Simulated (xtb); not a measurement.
xtb input (GFN2-xTB):

```bash
xtb mol.xyz --gfn 2 --sp --chrg 0 --uhf 0
```
mol.xyz:
```
6

B     -0.77657967     0.03230627    -0.00413419
N      0.60979542    -0.02536793     0.00324630
H     -1.39837774    -0.98543134    -0.02544751
H     -1.31189213     1.09818051     0.01101914
H      1.19719081     0.79223349     0.02089926
H      1.12740949    -0.88893853    -0.00852404
```

End of the output:

```
         :::::::::::::::::::::::::::::::::::::::::::::::::::::
         ::                     SUMMARY                     ::
         :::::::::::::::::::::::::::::::::::::::::::::::::::::
         :: total energy              -6.213636150975 Eh    ::
         :: gradient norm              0.017014692851 Eh/a0 ::
         :: HOMO-LUMO gap              5.995306580496 eV    ::
         ::.................................................::
         :: SCC energy                -6.294353346279 Eh    ::
         :: -> isotropic ES            0.029588316311 Eh    ::
         :: -> anisotropic ES          0.006484421141 Eh    ::
         :: -> anisotropic XC          0.002881598666 Eh    ::
         :: -> dispersion             -0.001439969124 Eh    ::
         :: repulsion energy           0.080717195304 Eh    ::
         :: add. restraining           0.000000000000 Eh    ::
         :: total charge              -0.000000000000 e     ::
         :::::::::::::::::::::::::::::::::::::::::::::::::::::

           -------------------------------------------------
          |                Property Printout                |
           -------------------------------------------------

    * Orbital Energies and Occupations

         #    Occupation            Energy/Eh            Energy/eV
      -------------------------------------------------------------
         1        2.0000           -0.5973802             -16.2555
         2        2.0000           -0.5232795             -14.2392
         3        2.0000           -0.5071615             -13.8006
         4        2.0000           -0.4389364             -11.9441
         5        2.0000           -0.4151575             -11.2970
         6        2.0000           -0.3999607             -10.8835 (HOMO)
         7                         -0.1796372              -4.8882 (LUMO)
         8                          0.0575717               1.5666
         9                          0.1827821               4.9738
        10                          0.3137285               8.5370
        11                          0.4407598              11.9937
        12                          0.4648414              12.6490
      -------------------------------------------------------------
                  HL-Gap            0.2203235 Eh            5.9953 eV
             Fermi-level           -0.2897989 Eh           -7.8858 eV

     #   Z          covCN         q      C6AA      α(0)
     1   5 B        2.700     0.233    17.963     7.111
Note: The following floating-point exceptions are signalling: IEEE_DENORMAL
normal termination of xtb
     2   7 N        2.561    -0.313    28.074     7.869
     3   1 H        0.930    -0.119     6.256     3.911
     4   1 H        0.930    -0.119     6.256     3.911
     5   1 H        0.860     0.158     1.346     1.817
     6   1 H        0.860     0.158     1.346     1.817

 Mol. C6AA /au·bohr⁶  :        283.021911
 Mol. C8AA /au·bohr⁸  :       5916.193403
 Mol. α(0) /au        :         26.437046

Wiberg/Mayer (AO) data.
largest (>0.10) Wiberg bond orders for each atom

 ---------------------------------------------------------------------------
     #   Z sym  total        # sym  WBO       # sym  WBO       # sym  WBO
 ---------------------------------------------------------------------------
     1   5 B    3.399 --     2 N    1.459     3 H    0.968     4 H    0.968
     2   7 N    3.388 --     1 B    1.459     5 H    0.962     6 H    0.962
     3   1 H    0.986 --     1 B    0.968
     4   1 H    0.986 --     1 B    0.968
     5   1 H    0.975 --     2 N    0.962
     6   1 H    0.975 --     2 N    0.962
 ---------------------------------------------------------------------------

Topologies differ in total number of bonds
Writing topology from bond orders to xtbtopo.mol

molecular dipole:
                 x           y           z       tot (Debye)
 q only:        0.599      -0.025       0.003
   full:        0.838      -0.035       0.004       2.133
molecular quadrupole (traceless):
                xx          xy          yy          xz          yz          zz
 q only:        0.119      -0.011      -0.150       0.000      -0.003       0.030
  q+dip:        0.222       0.038       1.128       0.010       0.043      -1.350
   full:       -0.099       0.010       0.139      -0.000       0.003      -0.040

           -------------------------------------------------
          | TOTAL ENERGY               -6.213636150975 Eh   |
          | GRADIENT NORM               0.017014692851 Eh/α |
          | HOMO-LUMO GAP               5.995306580496 eV   |
           -------------------------------------------------

------------------------------------------------------------------------
------------------------------------------------------------------------
 total:
 SCF:
```
